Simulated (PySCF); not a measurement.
Someone meant to run MP2/STO-3G (PySCF) on trisilylphosphine (H9PSi3), singlet, geometry from GFN2-xTB.

Here is a job for PySCF.
```python
from pyscf import gto, scf, mp

mol = gto.M(
    atom='''
Si   -1.38234233    3.44508005   -0.77085211
P     0.35566864   -0.32787529   -1.39325217
Si    3.52384241   -0.30690182    1.36455332
Si   -2.40993539   -2.89071951    0.45783391
H     0.44711192    5.31868112   -1.64404362
H    -1.99323379    3.91409399    1.89044273
H    -3.69460840    3.51520102   -2.27692511
H     5.33461635    1.58098494    0.48323124
H     4.61736619   -2.84134275    1.34084236
H     2.70018285    0.32482553    3.93324132
H    -1.29381874   -5.41532254    0.43757529
H    -4.71828890   -2.79647498   -1.05291732
H    -2.97626290   -2.14693892    3.06584391
''',
    basis='sto-3g',
    verbose=4,
)

mf = scf.RHF(mol)
mf.kernel()

pt = mp.MP2(mf)
pt.kernel()
print('E(MP2) = %.10f' % pt.e_tot)
mf.analyze()
```

Output, abridged:

```
PySCF version 2.14.0

[INPUT] verbose = 4
[INPUT] num. atoms = 13
[INPUT] num. electrons = 66
[INPUT] charge = 0
[INPUT] spin (= nelec alpha-beta = 2S) = 0
[INPUT] symmetry False subgroup None
[INPUT] Mole.unit = angstrom
[INPUT] Symbol           X                Y                Z      unit          X                Y                Z       unit  Magmom
[...]
nuclear repulsion = 183.988760720665
number of shells = 29
number of NR pGTOs = 135
number of NR cGTOs = 45
basis = sto-3g
ecp = {}

******** <class 'pyscf.scf.hf.RHF'> ********
method = RHF
initial guess = minao
damping factor = 0
level_shift factor = 0
DIIS = <class 'pyscf.scf.diis.CDIIS'>
diis_start_cycle = 1
diis_space = 8
diis_damp = 0
SCF conv_tol = 1e-09
SCF conv_tol_grad = None
SCF max_cycles = 50
direct_scf = True
direct_scf_tol = 1e-13
Set gradient conv threshold to 3.16228e-05
Initial guess from minao.
init E= -1193.80980547637
[...]
cycle= 1 E= -1194.25147726103  delta_E= -0.442  |g|= 0.935  |ddm|= 4.06
[...]
cycle= 2 E= -1192.75708324618  delta_E= 1.49  |g|= 1.44  |ddm|= 7.18
[...]
cycle= 3 E= -1194.6188916365  delta_E= -1.86  |g|= 0.516  |ddm|= 3.12
[...]
cycle= 4 E= -1194.87320065773  delta_E= -0.254  |g|= 0.467  |ddm|= 5.36
[...]
cycle= 5 E= -1195.15557686635  delta_E= -0.282  |g|= 0.683  |ddm|= 0.937
[...]
cycle= 6 E= -1194.90541550983  delta_E= 0.25  |g|= 0.538  |ddm|= 0.739
[...]
cycle= 7 E= -1194.90804314651  delta_E= -0.00263  |g|= 0.533  |ddm|= 0.0924
[...]
cycle= 8 E= -1194.90299418366  delta_E= 0.00505  |g|= 0.533  |ddm|= 0.0973
[...]
cycle= 9 E= -1195.03921071862  delta_E= -0.136  |g|= 0.51  |ddm|= 0.938
[...]
cycle= 10 E= -1195.01922612871  delta_E= 0.02  |g|= 0.512  |ddm|= 0.13
[...]
cycle= 11 E= -1194.73660100849  delta_E= 0.283  |g|= 0.547  |ddm|= 1.91
[...]
cycle= 12 E= -1193.48988730186  delta_E= 1.25  |g|= 0.558  |ddm|= 5.79
[...]
cycle= 13 E= -1194.841622637  delta_E= -1.35  |g|= 0.662  |ddm|= 5.48
[...]
cycle= 14 E= -1194.592680408  delta_E= 0.249  |g|= 0.488  |ddm|= 0.934
[...]
cycle= 15 E= -1194.737201794  delta_E= -0.145  |g|= 0.538  |ddm|= 0.895
[...]
cycle= 16 E= -1194.74584085018  delta_E= -0.00864  |g|= 0.559  |ddm|= 0.122
[...]
cycle= 17 E= -1195.10049500793  delta_E= -0.355  |g|= 0.802  |ddm|= 0.973
[...]
cycle= 18 E= -1194.86698176719  delta_E= 0.234  |g|= 0.643  |ddm|= 0.684
[...]
cycle= 19 E= -1194.63454627382  delta_E= 0.232  |g|= 0.509  |ddm|= 0.933
[...]
cycle= 20 E= -1194.61538934346  delta_E= 0.0192  |g|= 0.494  |ddm|= 0.184
[...]
[...]
cycle= 37 E= -1196.24826611132  delta_E= -0.000628  |g|= 0.00444  |ddm|= 0.182
[...]
cycle= 38 E= -1196.24831619579  delta_E= -5.01e-05  |g|= 0.00312  |ddm|= 0.0372
[...]
cycle= 39 E= -1196.24832938388  delta_E= -1.32e-05  |g|= 0.0012  |ddm|= 0.0182
[...]
cycle= 40 E= -1196.24833366497  delta_E= -4.28e-06  |g|= 0.000806  |ddm|= 0.0104
[...]
cycle= 41 E= -1196.24833520511  delta_E= -1.54e-06  |g|= 0.000903  |ddm|= 0.00332
[...]
cycle= 42 E= -1196.24832969285  delta_E= 5.51e-06  |g|= 0.000268  |ddm|= 0.0172
[...]
cycle= 43 E= -1196.24832961139  delta_E= 8.15e-08  |g|= 0.000134  |ddm|= 0.00425
[...]
cycle= 44 E= -1196.24832963183  delta_E= -2.04e-08  |g|= 9.84e-05  |ddm|= 0.000789
[...]
cycle= 45 E= -1196.24832965919  delta_E= -2.74e-08  |g|= 3.97e-05  |ddm|= 0.00118
[...]
cycle= 46 E= -1196.24832966203  delta_E= -2.84e-09  |g|= 2.38e-05  |ddm|= 0.000317
[...]
cycle= 47 E= -1196.24832966319  delta_E= -1.17e-09  |g|= 1.16e-05  |ddm|= 0.000182
[...]
cycle= 48 E= -1196.24832966357  delta_E= -3.79e-10  |g|= 3.89e-06  |ddm|= 0.000126
[...]
Extra cycle  E= -1196.24832966366  delta_E= -9e-11  |g|= 4.77e-06  |ddm|= 3.94e-05
converged SCF energy = -1196.24832966366

******** <class 'pyscf.mp.mp2.RMP2'> ********
nocc = 33, nmo = 45
E(RMP2) = -1197.07088426135  E_corr = -0.822554597692564
E(SCS-RMP2) = -1197.17937200155  E_corr = -0.931042337888385
E_corr(same-spin) = -0.0646421300107982
E_corr(oppo-spin) = -0.757912467681766
E(MP2) = -1197.0708842614
**** SCF Summaries ****
Total Energy =                       -1196.248329663661934
Nuclear Repulsion Energy =             183.988760720665397
One-electron Energy =                -2034.479871225353236
Two-electron Energy =                  654.242780841025933
Two-electron Coulomb Energy =          740.333452653920290
DFT Exchange-Correlation Energy =      -86.090671812894357
HOMO-LUMO gap [eV] =                     2.160532840160951
**** MO energy ****
[...]
 ** Mulliken pop on meta-lowdin orthogonal AOs  **
 ** Mulliken pop  **
 ** Mulliken atomic charges  **
charge of    0Si =      0.60642
charge of    1P =      0.00214
charge of    2Si =      0.60643
charge of    3Si =      0.60642
charge of    4H =     -0.20326
charge of    5H =     -0.20062
charge of    6H =     -0.20326
charge of    7H =     -0.20326
charge of    8H =     -0.20326
charge of    9H =     -0.20062
charge of   10H =     -0.20326
charge of   11H =     -0.20326
charge of   12H =     -0.20062
Dipole moment(X, Y, Z, Debye):  0.65977, -0.60829, -2.58372
```

### Question
Why isn't this the intended calculation, and what should change?

### Answer
Coordinates in bohr were typed where the program reads ångström. The run ends without an error, but with the wrong result: -1197.07088 Eh against -1199.16444 Eh for the correct input (2.09 Eh). Signs: nuclear repulsion 183.99 Eh in place of 347.69 Eh; MP2 correlation energy -0.8226 Eh in place of -0.1628 Eh. Mend: convert the coordinates to ångström or declare the unit.
```diff
     atom='''
-Si   -1.38234233    3.44508005   -0.77085211
-P     0.35566864   -0.32787529   -1.39325217
-Si    3.52384241   -0.30690182    1.36455332
-Si   -2.40993539   -2.89071951    0.45783391
-H     0.44711192    5.31868112   -1.64404362
-H    -1.99323379    3.91409399    1.89044273
-H    -3.69460840    3.51520102   -2.27692511
-H     5.33461635    1.58098494    0.48323124
-H     4.61736619   -2.84134275    1.34084236
-H     2.70018285    0.32482553    3.93324132
-H    -1.29381874   -5.41532254    0.43757529
-H    -4.71828890   -2.79647498   -1.05291732
-H    -2.97626290   -2.14693892    3.06584391
+Si   -0.73150406    1.82305785   -0.40791737
+P     0.18821174   -0.17350413   -0.73727730
+Si    1.86473710   -0.16240545    0.72209052
+Si   -1.27528289   -1.52970289    0.24227527
+H     0.23660144    2.81452484   -0.86999042
+H    -1.05477390    2.07124934    1.00037921
+H    -1.95510257    1.86016427   -1.20489688
+H     2.82295740    0.83662120    0.25571496
+H     2.44340496   -1.50357383    0.70954322
+H     1.42887523    0.17189027    2.08138167
+H    -0.68465939   -2.86566528    0.23155487
+H    -2.49681096   -1.47983083   -0.55717985
+H    -1.57497050   -1.13611115    1.62237473
 ''',
```
